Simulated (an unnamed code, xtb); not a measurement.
**Ligand exchange: C2H7AlO + BH(CH3)(SH) → C2H7AlS + BH(CH3)(OH)**

Species: C2H7AlO `C[CH2][AlH][OH]`, singlet; BH(CH3)(SH), singlet; C2H7AlS `C[CH2][AlH][SH]`, singlet; BH(CH3)(OH), singlet. The partners trade OH for SH: Al–OH and B–SH bonds give way to Al–SH and B–OH.

Shapes, held fixed at every level: PBE0-D4/def2-TZVP. Flexible molecules stand in one conformer, not always the lowest. Programs: unnamed code, xtb 6.7.1, xtb 6.7.1 later snapshot. The zero-point and thermal change to 298 K, harmonic and unscaled (PBE0-D4/def2-TZVP), is +3.0 kJ/mol.

Question: Estimate ΔH(298 K) of this reaction.

Answer: The highest level, CCSD(T)/CBS estimate, gives ΔH(298 K) = -28.5 kJ/mol; the levels span -40.5 to +33.4. They disagree on the sign: 1 of 8 are positive. GFN2-xTB strays far from the other rows. The column of differences is taken from that level and isn't an error. No measured value is set beside it here. The CBS estimate extrapolates MP2 from def2-TZVPP and def2-QZVPP and adds CCSD(T) − MP2 in the triple-zeta set, cores frozen. Core time is wall time times threads, on shared x86 and Arm servers, and rough.

```json
{"level": "GFN2-xTB", "kind": "semi-empirical", "ΔH(298 K) (kJ/mol)": "+33.4", "less CCSD(T)/CBS estimate": "+61.9", "core time (sum over the molecules)": "–"}
{"level": "r2SCAN0-D4/def2-TZVPP", "kind": "global hybrid", "ΔH(298 K) (kJ/mol)": "-30.5", "less CCSD(T)/CBS estimate": "-2.0", "core time (sum over the molecules)": "46 s"}
{"level": "B2PLYP/def2-TZVPP", "kind": "double hybrid", "ΔH(298 K) (kJ/mol)": "-26.8", "less CCSD(T)/CBS estimate": "+1.7", "core time (sum over the molecules)": "47 s"}
{"level": "CCSD(T)/def2-SVP", "kind": "coupled cluster or CI", "ΔH(298 K) (kJ/mol)": "-40.3", "less CCSD(T)/CBS estimate": "-11.8", "core time (sum over the molecules)": "28 s"}
{"level": "CCSD/def2-SVP", "kind": "coupled cluster or CI", "ΔH(298 K) (kJ/mol)": "-40.5", "less CCSD(T)/CBS estimate": "-12.0", "core time (sum over the molecules)": "–"}
{"level": "CCSD(T)/def2-TZVPP", "kind": "coupled cluster or CI", "ΔH(298 K) (kJ/mol)": "-28.7", "less CCSD(T)/CBS estimate": "-0.2", "core time (sum over the molecules)": "10 min"}
{"level": "CCSD/def2-TZVPP", "kind": "coupled cluster or CI", "ΔH(298 K) (kJ/mol)": "-29.3", "less CCSD(T)/CBS estimate": "-0.8", "core time (sum over the molecules)": "–"}
{"level": "CCSD(T)/CBS estimate", "kind": "coupled cluster or CI", "ΔH(298 K) (kJ/mol)": "-28.5", "less CCSD(T)/CBS estimate": "0.0", "core time (sum over the molecules)": "14 min"}
```

Time and hardware (inputs of 8 to 11 atoms): wall time on various Arm Neoverse and Intel Xeon processors (where recorded). CCSD(T)/def2-SVP single point in the unnamed code (4 runs), 1.2 to 7.5 s each on 2 threads; r2SCAN0-D4/def2-TZVPP single point in the unnamed code (4 runs), 1.9 to 14 s each on 2 threads; CCSD(T)/def2-TZVPP single point in the unnamed code (4 runs), 17 s to 3.9 min each on 2 threads; PBE0-D4/def2-TZVP vibrational analysis in the unnamed code (4 runs), 39 s to 6.4 min each on 2 threads. The times give a sense of scale, and aren't a controlled comparison. Some hosts were shared, and the unnamed code was a development build.
